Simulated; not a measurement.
CH6AlClSi (`[CH3][Al]([SiH3])[Cl]`) from Hartree–Fock to CCSD(T)

Cartesian coordinates in Å:
```
C 1.542 1.185 0.105
Al 0.536 -0.400 -0.392
Si -1.810 -0.806 0.185
Cl 1.514 -1.900 -1.509
H 1.566 1.301 1.193
H 1.064 2.086 -0.294
H 2.572 1.154 -0.259
H -2.317 -2.105 -0.332
H -2.676 0.279 -0.363
H -1.991 -0.795 1.666
```

Charge 0, multiplicity 1. The geometry is a stationary point of PBE0-D4/def2-TZVP. Frozen core, restricted reference. CBS rows extrapolate triple and quadruple zeta; past MP2 they add the triple-zeta difference.

```
     basis      HF (Eh)  MP2 corr.  CCSD corr.       (T)  CCSD(T) total
  def2-SVP  -1031.44755   -0.43933    -0.49948  -0.01229    -1031.95932
def2-TZVPP  -1031.83630   -0.56985    -0.63159  -0.02406    -1032.49195
def2-QZVPP  -1031.86681   -0.61610           –         –              –
 CBS(def2)  -1031.87102   -0.65036    -0.71210     as TZ    -1032.60718
```

Wall-clock times of runs on this molecule (10 atoms): PBE0-D4/def2-SVP single point, 0.65 s; PBE0-D4/def2-TZVPP single point, 1.9 s; PBE0-D4/def2-TZVP relaxation, 13 s; PBE0-D4/def2-TZVP vibrational analysis, 76 s. They ran on 2 threads (processor not recorded). The program was a development build.
